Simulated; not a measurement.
Reactions of C3H5F3O (`CCOC(F)(F)F`).

Gas-phase electronic energies from the program, PBE0-D4/def2-TZVP geometries. CCSD(T)/CBS is the MP2 limit (def2-TZVPP, def2-QZVPP) plus CCSD(T) − MP2 in def2-TZVPP, frozen cores. This one scheme is used for every species. Elements past krypton have def2 core potentials. For As, I outer-core shells are correlated without core-valence functions, which leaves a few kJ/mol of doubt a bond. Scalar relativity is left out up to krypton. Each species was taken in one conformer, which may not be the lowest.

| reaction | MP2/CBS(def2) (kJ/mol) | CCSD(T)/CBS(def2) (kJ/mol) |
| --- | --- | --- |
| `CCOC(F)(F)F` + `N[AsH2]` → `CC[AsH]N` + `OC(F)(F)F` | -60 | -50 |
| `CCOC(F)(F)F` + `CI` → `FC(F)(F)CI` + ethanol | 16 | 19 |
| `CCOC(F)(F)F` + `C=CCO` → `C=CCOC(F)(F)F` + ethanol | 10 | 10 |
| `CCOC(F)(F)F` + `CCl` → `CCCCl` + `OC(F)(F)F` | -46 | -39 |

Largest T1 diagnostic: 0.012, for `C=CCOC(F)(F)F`.

Wall-clock times of runs on species here: PBE0-D4/def2-TZVP vibrational analysis (9 runs), 15 s to 3.3 min each. They ran on 2 to 4 threads of various Arm Neoverse and Intel Xeon processors (where recorded), plus one NVIDIA H100 GPU for one of the runs. Some shared hosts and GPUs; development build.
